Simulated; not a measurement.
# Molecular dynamics of CH₂BOSi

Input:

```yaml
crystal:
  periodic: [false, false, false]
  atoms:
    - { symbol: B, position_ang: [0.797361, -2.166113, 1.466407] }
    - { symbol: C, position_ang: [0.387315, -1.383259, 0.440597] }
    - { symbol: O, position_ang: [0.036437, -0.631334, -0.530333] }
    - { symbol: Si, position_ang: [-0.724701, 0.956291, -0.418024] }
    - { symbol: H, position_ang: [-0.318692, 1.623558, -1.729865] }
    - { symbol: H, position_ang: [-0.073019, 1.490757, 0.798167] }
magnetization:
  spin_polarized: true
  initial_magnetization: 1
basis:
  gaussian: { orbitals: def2-SVP }
hamiltonian:
  xc: b3lyp
  dispersion: d4
md:
  timestep: 0.5
  n_steps: 248
  ensemble: nvt_langevin
  temperature: 300.0
  initial_velocities: maxwell_boltzmann
  seed: 789074
  friction: 0.02
```

Command:

```bash
$ dft run input.yaml --threads 2 --pin off --max-ram 3072MiB --backend cpu --events-out ev --progress --plain --runs-dir out
```

It goes on from the last frame of an earlier run, with new velocities.

Output, in part (step lines, the closing report, with atoms numbered from 0):

```
md step     0: t =     0.00 fs  T =   250.0 K  F+E_penalty+E_count = -11659.47387263 eV  E_kin = 0.193890 eV  (305 SCF iters)
[... lines left out ...]
Total energy: -11659.32848265 eV, -428.4724187607 hartree
Atom 0 at     0.494401    -2.340053     1.304555 Å, force    -0.699909     1.931458    -1.720644 eV/Å
Atom 1 at     0.130407    -1.284086     0.422210 Å, force     1.048591    -2.869372     2.760518 eV/Å
Atom 2 at    -0.001601    -0.433344    -0.491266 Å, force    -0.330477     0.827323    -0.897952 eV/Å
Atom 3 at    -0.937809     1.031484    -0.453610 Å, force     0.413522     0.874791     0.299823 eV/Å
Atom 4 at    -0.681954     1.616001    -1.809287 Å, force    -0.040554    -0.101946     0.039714 eV/Å
Atom 5 at    -0.291910     1.977908     0.600194 Å, force    -0.391172    -0.662253    -0.481459 eV/Å
Dipole moment:    -0.273076     0.464636    -0.114363 e Å
```

The steps, from the saved trajectory:

```tsv
time (fs)	T (K)	potential energy less start (eV)
0.0	250	0.000
4.0	142	0.011
8.0	175	0.014
12.0	136	0.017
16.0	120	0.025
20.0	198	0.018
24.0	177	-0.005
28.0	141	0.005
32.0	76	0.026
36.0	91	0.021
40.0	122	0.025
44.0	128	0.000
48.0	118	0.001
52.0	154	0.006
56.0	148	0.028
60.0	108	0.024
64.0	171	0.014
68.0	223	0.017
72.0	377	-0.005
76.0	289	0.025
80.0	307	0.020
84.0	237	0.051
88.0	269	0.051
92.0	292	0.068
96.0	356	0.031
100.0	274	0.074
104.0	404	-0.009
108.0	267	0.045
112.0	329	0.001
116.0	313	0.073
120.0	362	0.031
124.0	121	0.146
```

All steps were run. A run of 0.12 ps of so small a system gives no equilibrium averages.

The same pairs are bonded in the first frame and the last. Pairs count as bonded within 1.25 times the sum of covalent radii (0.12 Å more for H–H).

Last frame:

```xyz
6
Properties=species:S:1:pos:R:3
B 0.494 -2.340 1.305
C 0.130 -1.284 0.422
O -0.002 -0.433 -0.491
Si -0.938 1.032 -0.454
H -0.682 1.616 -1.809
H -0.292 1.978 0.600
```

Time of the run: 31 min on 2 threads of Arm Neoverse N1, on a shared host, peak memory 0.19 GiB.
